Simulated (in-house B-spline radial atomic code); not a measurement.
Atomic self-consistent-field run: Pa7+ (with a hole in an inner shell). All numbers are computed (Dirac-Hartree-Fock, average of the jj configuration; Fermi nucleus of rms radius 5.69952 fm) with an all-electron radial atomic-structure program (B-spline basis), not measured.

In the input, a minus or plus after the letter marks the j = l - 1/2 or j = l + 1/2 subshell.

Command:
```bash
python run_scf.py task.json out
```
Settings (nuclear radius in fm, mass in u):
```
Z                91
configuration    1s2 2s2 2p6 3s1 3p6 3d10 4s2 4p6 4d-4 4d+5 4f14 5s2 5p6 5d10 6s2 6p6
hamiltonian      dirac
method           hf
spin_polarised   False
nucleus          fermi
rms_radius       5.69952
atomic_mass      231.03588
speed_of_light   137.035999084
```

Output (hartree, bohr):
```
 radial grid: 68 intervals, B-splines of order 8, outer radius 24.9351 bohr

 iter        energy (Eh)    residual
    1      -27018.050333    1.54e+00
    2      -27035.564783    5.24e-01
    3      -27039.161178    1.31e-01
    4      -27039.411753    4.37e-02
    5      -27039.438760    1.50e-02
    6      -27039.441621    5.74e-03
    7      -27039.441784    3.93e-04
    8      -27039.441787    2.98e-05
    9      -27039.441787    1.26e-06
   10      -27039.441787    1.09e-07

 total energy                    -27039.44179
 kinetic                           32816.1337
 electron-nucleus                 -69112.2509
 electron-electron                  9256.6754

 first-order corrections (not in the total)
   Gaunt                            39.9181
   retardation                      -4.2149
   frequency dependence             -0.9612
   self-energy                      31.8703
   Uehling                          -7.8173
   Wichmann-Kroll                    0.4112
   recoil                            0.0366

 orbital      occ     eigenvalue          <r>       <r^2>       <1/r>     <1/r^3>       r_max    small
 1s1/2      2.000     -4177.6074    0.0138781 0.000270147     120.096           -    0.008291  1.24e-01
 2s1/2      2.000      -790.5705    0.0574849  0.00398624     30.2963           -     0.04936  2.92e-02
 2p1/2      2.000      -761.7941    0.0466427  0.00275535     30.2337           -     0.03536  2.93e-02
 2p3/2      4.000      -628.1710    0.0566777  0.00391546     22.5044     33936.9     0.04412  2.49e-02
 3s1/2      1.000      -207.2989      0.14946   0.0257474     11.0673           -       0.139  1.01e-02
 3p1/2      2.000      -193.5635     0.140165   0.0230303     10.9916           -      0.1287  1.00e-02
 3p3/2      4.000      -162.3283     0.158108   0.0290785     8.94848     8464.29       0.146  8.75e-03
 3d3/2      4.000      -142.0751     0.136449   0.0218439     8.83657     1500.98      0.1124  8.62e-03
 3d5/2      6.000      -135.6805     0.141914    0.023511     8.41247     1162.44      0.1171  8.28e-03
 4s1/2      2.000       -57.6995     0.322341    0.117469     4.80074           -      0.3085  3.72e-03
 4p1/2      2.000       -51.8710     0.320752    0.117125     4.67036           -      0.3041  3.58e-03
 4p3/2      4.000       -43.3901     0.354747     0.14296     3.98902     2275.58      0.3367  3.13e-03
 4d3/2      4.000       -33.9793     0.350546    0.141518     3.81281     380.991       0.324  2.92e-03
 4d5/2      5.000       -32.3866     0.362934    0.151839     3.65396     287.202      0.3342  2.78e-03
 4f5/2      6.000       -19.8244     0.347496    0.140821     3.40975     71.9336      0.2826  2.46e-03
 4f7/2      8.000       -19.3241      0.35254    0.144825     3.35555      67.605      0.2866  2.41e-03
 5s1/2      2.000       -16.2899     0.668552    0.498694     2.12979           -      0.6372  1.19e-03
 5p1/2      2.000       -13.8532     0.692628    0.537481     2.02561           -      0.6537  1.10e-03
 5p3/2      4.000       -11.7939     0.761522     0.64922     1.78105     542.309      0.7184  9.48e-04
 5d3/2      4.000        -7.9923     0.838897     0.79544     1.58081     77.2208       0.769  7.75e-04
 5d5/2      6.000        -7.6517     0.861582    0.840535     1.54278     60.4411      0.7926  7.61e-04
 6s1/2      2.000        -5.2396      1.38366     2.12278    0.966036           -       1.309  3.39e-04
 6p1/2      2.000        -4.3355      1.48036     2.43476    0.896344           -       1.392  3.01e-04
 6p3/2      4.000        -3.8585      1.62076     2.91363    0.801807     119.035       1.528  2.55e-04
```

Time taken, with all properties: 1.2 s on 1 thread of Arm Neoverse V2, on a shared host.

For the Dirac Hamiltonian the kinetic term is c α·p + (β - 1)c².
